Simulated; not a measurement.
Results of a calculation; reference values are marked as such.
Question: Neutral copernicium, configuration [Rn] 5f14 6d10 7s1 7d1 (a chosen configuration; the ground configuration is not known). Code: a radial shooting solver on a logarithmic mesh with Libxc functionals. Model: scalar-relativistic Kohn-Sham, SOGGA, spin-polarised, spherical densities, point nucleus; open shells are filled with parallel spins first (spin-orbit coupling, left out, can overturn this in heavy ions). Some entries of the table are withheld. Estimate them.

orbital  occ.  eigenvalue (Ry)  <1/r> (bohr^-1)
1s up       1        -14239.80            192.5
1s down     1        -14239.79            192.5
2s up       1        -2900.256            45.22
2s down     1        -2900.255            45.22
2p up       3        -2159.489            31.37
2p down     3        -2159.489            31.37
3s up       1        -776.5042            15.99
3s down     1        -776.5035            15.99
3p up       3        -579.3988            12.28
3p down     3        -579.3981            12.28
3d up       5        -463.6287            11.04
3d down     5        -463.6281            11.04
4s up       1        -221.6126            6.960
4s down     1        -221.6117            6.960
4p up       3        -158.0484            5.579
4p down     3        -158.0474            5.579
4d up       5        -114.0153            4.988
4d down     5        -114.0142            4.988
4f up       7        -73.11535            4.628
4f down     7        -73.11429            4.628
5s up       1        -57.51459            3.288
5s down     1        -57.51324            3.288
5p up       3        -36.42109            2.658
5p down     3        -36.41942            2.658
5d up       5        -20.40692            2.268
5d down     5        -20.40461            2.268
6s up       1        -10.56451            1.489
6s down     1        -10.56159            1.489
5f up       7         -5.77363            1.828
5f down     7         -5.77081            1.828
6p up       3         -4.95249            1.128
6p down     3         -4.94497            1.130
7s up       1              (1)              (2)
7s down     0              (3)              (4)
6d up       5         -1.04886           0.7558
6d down     5         -1.01679           0.7622
7d up       1         -0.05661           0.1143

Answer: 
(1) 7s up eigenvalue (Ry): -1.11656
(2) 7s up <1/r> (bohr^-1): 0.5468
(3) 7s down eigenvalue (Ry): -1.06154
(4) 7s down <1/r> (bohr^-1): 0.5478

Timing: the run behind this took 0.56 s of wall time on one thread (processor not recorded).
